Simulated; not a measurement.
Values are calculated unless marked as measured or tabulated.
All-electron atom: Bh5+ in [Rn] 5f14 6d2. Level of theory: scalar-relativistic Kohn-Sham, SCAN, spin-polarised, spherical densities, finite nucleus; open shells are filled with parallel spins first (spin-orbit coupling, left out, can overturn this in heavy ions); meta-GGA in the generalised Kohn-Sham scheme; Fermi nuclear charge, rms radius 5.97 fm (estimated from 0.836 A^(1/3) + 0.57 fm) (a radial shooting solver on a logarithmic mesh with Libxc functionals).

Normalised radial functions P(r) = r R(r), r in bohr:

r	5f down	6d up
0.0006303	0.0000	0.0000
0.0009865	0.0000	0.0000
0.001544	0.0000	0.0001
0.002417	0.0000	0.0002
0.003752	0.0000	0.0007
0.005873	0.0001	0.0021
0.009193	0.0003	0.0064
0.01439	0.0015	0.0187
0.02252	0.0068	0.0494
0.03497	0.0278	0.1100
0.05473	0.0999	0.1894
0.08566	0.2857	0.1849
0.1341	0.5755	-0.0433
0.2099	0.6388	-0.2829
0.3285	-0.0152	0.0163
0.51	-0.9795	0.4243
0.7982	-1.1616	-0.0445
1.249	-0.6185	-0.7839
1.956	-0.1606	-0.7640
3.061	-0.0156	-0.2597
4.752	-0.0004	-0.0246

5f down: eigenvalue -92.332 eV, 1 radial node at r = 0.326 bohr, <r> = 0.821 bohr, 90 % of the charge inside 1.26 bohr. 6d up: eigenvalue -55.492 eV, 3 radial nodes at r = 0.126, 0.324, 0.779 bohr, <r> = 1.74 bohr, 90 % of the charge inside 2.51 bohr.

Empty levels of this run are not shown, since the potential may be unsettled where no density lies.

The run behind this took 0.33 s of wall time on one thread (processor not recorded).
